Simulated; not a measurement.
Species: the europium ion Eu4+. Configuration: [Kr] 4d10 4f5 5s2 5p4 6s2 (not the ground configuration). Method: Dirac Kohn-Sham, exchange-only PBE, spin-unpolarised, spherical densities, finite nucleus; open shells fill j = l - 1/2 first; Fermi nuclear charge, rms radius 5.1115 fm; computed with a radial shooting solver on a logarithmic mesh with Libxc functionals.

Radial electron density D(r) = 4 pi r^2 rho(r):

```
   r/bohr * D(r) (the largest magnitude, 109, reaches the edge; | marks zero)
 0.004052 |               *
 0.005447 |                      *
 0.007265 |                              *
 0.009768 |                                     *
  0.01313 |                                          *
  0.01766 |                                          *
  0.02374 |                                       *
  0.03192 |                                     *
  0.04291 |                                           *
  0.05723 |                                                    *
  0.07695 |                                                      *
   0.1035 |                                             *
   0.1391 |                                          *
    0.187 |                                                *
   0.2514 |                                      *
    0.338 |                     *
   0.4508 |                     *
   0.6061 |                     *
    0.815 |           *
    1.096 |     *
    1.473 |  *
    1.981 |*
    2.663 |*
    3.552 *
    4.775 *
     6.42 *
```

D(r) has 4 maxima, at r = 0.0155, 0.0688, 0.192, 0.525 bohr, and minima at 0.0299, 0.126, 0.381 bohr, inside which lie 2.01, 11.19, 29.30 electrons.

Cost: the calculation behind this needed 0.16 s of wall time on one thread (processor not recorded).
